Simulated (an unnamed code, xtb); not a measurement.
System: iodine monochloride, ICl (charge 0, singlet). SMILES: ClI

Atoms: Cl1, I2. Bonds: Cl1-I2.

Optimised bond lengths (Å) and angles (degrees) at several levels: GFN-FF with xtb; GFN1-xTB with xtb; GFN2-xTB with xtb; SVWN5/def2-TZVP with the unnamed code; r2SCAN/def2-TZVP with the unnamed code; B3LYP-D3(BJ)/def2-TZVP with the unnamed code; MP2/def2-TZVP with the unnamed code.

| coordinate | GFN-FF | GFN1-xTB | GFN2-xTB | SVWN5/def2-TZVP | r2SCAN/def2-TZVP | B3LYP-D3(BJ)/def2-TZVP | MP2/def2-TZVP |
|---|---|---|---|---|---|---|---|
| Cl1-I2 | 2.338 | 2.331 | 2.306 | 2.309 | 2.326 | 2.345 | 2.318 |
